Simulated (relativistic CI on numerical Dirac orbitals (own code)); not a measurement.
Es⁹⁶⁺: sensitivity of the levels to the model

Base calculation: Dirac-Coulomb-Breit CI, separate exchange-only KLI orbitals for each configuration, a model potential for QED, unscaled Slater integrals.

Configurations in the expansion (outside the closed core 1s2): 2s, 2p, 3s, 3p, 3d, 4s, 4p, 4d, 4f, 5s, 5p, 5d, 5f, 5g, 6s, 6p, 6d. Levels of other configurations are missing.

Variants: (1) QED terms removed. Shifts of the energy above 2s ²S1/2, in eV, for the lowest level and the first level of each name with at least 55 % of one term (blank where a level changes its place among those of its configuration and J or its character, or is not in the variant):

```tsv
Level	Base	Δ(1)
2s ²S1/2	0.0	0.0
2p ²P°1/2	319.2	+50.0
2p ²P°3/2	6352.2	+51.6
3s ²S1/2	22694.0	+47.1
3p ²P°1/2	22774.0	+62.0
3p ²P°3/2	24579.1	+61.9
3d ²D3/2	24588.3	+66.0
3d ²D5/2	25022.8	+65.2
4s ²S1/2	30327.3	+58.4
4p ²P°1/2	30358.4	+64.5
4p ²P°3/2	31109.1	+64.4
4d ²D3/2	31113.2	+66.0
4f ²F°5/2	31298.2	+66.2
4d ²D5/2	31298.5	+65.7
```

At this charge energies of transitions that change n are usually good to better than 1 %, and those within a shell (Δn = 0) to a few per cent.

Ionisation energy from the two ground configurations alone: base 39449.7 eV; QED terms removed 39516 eV. The NIST ASD value (theoretical) is 39451.4 eV.

Run times: of two timed runs behind this, the shorter took 0.35 s of wall time and the longer 1.6 s, on one thread (processor not recorded).
